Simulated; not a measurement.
The numbers below are computed, except where a source is named.
Rg, 111 electrons, occupied as [Hg] 5f14 6p5.75 6d10 7s1.25 (fractional occupations, a model configuration). Code: a radial shooting solver on a logarithmic mesh with Libxc functionals. Model: scalar-relativistic Kohn-Sham, r2SCAN, spin-unpolarised, spherical densities, finite nucleus; meta-GGA in the generalised Kohn-Sham scheme; Fermi nuclear charge, rms radius 6.05 fm (estimated from 0.836 A^(1/3) + 0.57 fm).

Unscreened Slater integrals over Kohn-Sham orbitals (hartree).

integral      value
F0(6d,6d)   0.49719
F2(6d,6d)   0.25826
F4(6d,6d)   0.17090
F0(6d,7s)   0.40306
G2(6d,7s)   0.14286
F0(6d,6p)   0.58394
F2(6d,6p)   0.27814
G1(6d,6p)   0.30821
G3(6d,6p)   0.19324
F0(6d,5f)   0.63404
F2(6d,5f)   0.18044
F4(6d,5f)  0.088348
G1(6d,5f)  0.059881
G3(6d,5f)  0.053827
G5(6d,5f)  0.043443
F0(7s,7s)   0.35635
F0(7s,6p)   0.43857
G1(7s,6p)  0.047385
F0(7s,5f)   0.45947
G3(7s,5f)  0.018146
F0(6p,6p)   0.74933
F2(6p,6p)   0.40992
F0(6p,5f)   0.88050
F2(6p,5f)   0.35482
G2(6p,5f)   0.17021
G4(6p,5f)   0.13578
F0(5f,5f)    1.2375
F2(5f,5f)   0.63101
F4(5f,5f)   0.42097
F6(5f,5f)   0.31299

Derived for the open shells (J is the average intra-shell exchange parameter used in DFT+U). 6p: J = F2/5 = 0.08198 hartree.

Time and hardware: the calculation behind this took 0.24 s on one thread (processor not recorded).
